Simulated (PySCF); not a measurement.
## Highest orbital energy against ionisation energy along the 6p block

Calculated with PySCF 2.14, no spin-orbit coupling. Each cell gives −ε(HOMO) / ΔSCF in eV; NIST values include spin-orbit coupling, (s) semi-empirical, (t) theoretical.

```csv
species,UHF,LDA,PBE,PBE0,r2SCAN,NIST (lowest levels)
"Tl²⁺ (aug-cc-pwCVTZ-DK3, spin-free X2C)",28.409 / 28.148,26.128 / 30.744,25.748 / 30.314,26.626 / 29.949,26.046 / 30.162,29.852
"Pb²⁺ (aug-cc-pwCVTZ-DK3, spin-free X2C)",30.114 / 29.771,27.814 / 32.592,27.383 / 32.103,28.322 / 31.746,27.599 / 31.874,31.937
"Bi²⁺ (aug-cc-pwCVTZ-DK3, spin-free X2C)",23.381 / 23.088,19.772 / 23.937,19.630 / 23.675,20.746 / 23.704,19.976 / 23.770,25.571
"Po²⁺ (aug-cc-pwCVTZ-DK3, spin-free X2C)",25.997 / 25.628,21.982 / 26.402,21.847 / 26.137,23.078 / 26.206,22.259 / 26.295,27.3 ± 0.7 (s)
"At²⁺ (aug-cc-pwCVTZ-DK3, spin-free X2C)",28.668 / 28.230,24.194 / 28.860,24.080 / 28.615,25.435 / 28.735,24.584 / 28.873,26.58 ± 0.05 (s)
"Rn²⁺ (aug-cc-pwCVTZ-DK3, spin-free X2C)",28.183 / 27.540,24.439 / 29.075,24.202 / 28.687,25.469 / 28.695,24.472 / 28.612,29.4 ± 1 (s)
```

Task: How far is −ε(HOMO) from ΔSCF on average for each method, and why?

Result: UHF 0.39 eV; LDA -4.55 eV; PBE -4.44 eV; PBE0 -3.23 eV; r2SCAN -4.11 eV. Hartree-Fock orbital energies lack relaxation and so exceed the ΔSCF value; semilocal functionals have convex E(N) from self-interaction, so their HOMO lies far too high; exact exchange moves hybrids part of the way back.
